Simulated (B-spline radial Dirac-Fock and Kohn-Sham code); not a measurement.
The computed values come from a radial finite-basis atomic code: multi-electron Dirac-Fock with separately optimised hole states, Breit and Lamb-shift corrections added in first order. Free atoms and ions in their tabulated ground configurations, energies from the vacuum level.

Q: Order these levels by binding energy, lowest first.
A. W²⁺ 4p1/2
B. Nd 3d3/2
C. Fm⁷⁺ 4f5/2
D. V⁵⁺ 2p1/2
E. Xe²⁺ 3p3/2
F. Th²⁺ 4s

A: A (523.3 eV), D (623.1 eV), C (716.0 eV), E (966.3 eV), B (1004.8 eV), F (1353.2 eV).
